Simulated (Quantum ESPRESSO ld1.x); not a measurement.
The numbers below are computed, except where a source is named.
Q: Th+, 89 electrons, occupied as [Rn] 6d1 7s2. Level of theory: Dirac Kohn-Sham, revPBE, spin-unpolarised, spherical densities, point nucleus; open shells fill j = l - 1/2 first (ld1.x of Quantum ESPRESSO 7.5). Some entries of the table are withheld. Estimate them.

orbital,occ.,eigenvalue (eV),<r> (bohr)
1s1/2,2,-109827,0.01408
2s1/2,2,-20348.3,0.05841
2p1/2,2,-19601.5,0.04745
2p3/2,4,-16166.8,0.05742
3s1/2,2,(1),0.1520
3p1/2,2,-4766.20,0.1430
3p3/2,4,-3979.45,0.1610
3d3/2,4,-3442.61,0.1390
3d5/2,6,-3281.28,0.1443
4s1/2,2,-1288.54,(2)
4p1/2,2,-1137.61,0.3303
4p3/2,4,-934.868,0.3663
4d3/2,4,-693.931,0.3643
4d5/2,6,-656.455,0.3752
4f5/2,6,-340.477,0.3676
4f7/2,8,-330.923,0.3731
5s1/2,2,-289.251,0.6980
5p1/2,2,-231.903,0.7289
5p3/2,4,-185.498,0.8078
5d3/2,4,-101.807,0.9135
5d5/2,6,-94.9777,0.9418
6s1/2,2,-52.8818,1.534
6p1/2,2,-36.3183,(3)
6p3/2,4,-28.3874,(4)
7s1/2,2,-9.9779,3.728
6d3/2,1,-9.7625,(5)
6d5/2,0,-9.1335,(6)

A: 
(1) 3s1/2 eigenvalue (eV): -5104.07
(2) 4s1/2 <r> (bohr): 0.3314
(3) 6p1/2 <r> (bohr): 1.712
(4) 6p3/2 <r> (bohr): 1.928
(5) 6d3/2 <r> (bohr): 2.796
(6) 6d5/2 <r> (bohr): 2.911

Timing: the calculation behind this took 3 s on one thread (processor not recorded).
